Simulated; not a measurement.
GaCl2Me (CH₃Cl₂Ga), relaxed as a singlet with RKS r2SCAN-D4/def2-SVP, starting from the GFN2-xTB geometry. Force threshold 0.02 eV/Å.

Start:

```xyz
7

Ga   -0.282    0.340   -0.904
Cl    0.513   -0.452   -2.678
Cl   -1.705    1.865   -1.129
C     0.294   -0.342    0.931
H    -0.295   -1.223    1.194
H     0.128    0.432    1.681
H     1.348   -0.621    0.905
```

```tsv
step	energy (eV)	largest force component (eV/Å)	SCF passes
1	-78494.9064	1.898	28
2	-78495.0095	0.483	29
3	-78495.0172	0.045	30
4	-78495.0174	0.011	24
```

Force components are those of the run's own axes.

End:

```xyz
7

Ga   -0.258    0.318   -0.838
Cl    0.524   -0.470   -2.676
Cl   -1.717    1.870   -1.112
C     0.290   -0.327    0.907
H    -0.311   -1.215    1.159
H     0.121    0.443    1.672
H     1.350   -0.618    0.888
```

By distances, no bond broke or formed. The bond that changes most is Ga1–C4, from 2.04 to 1.94 Å (atoms count from 1).

No frequencies were taken in this run, so the end may be a saddle point.

Run time 10 s (4 threads of Arm Neoverse V2 on a shared host).
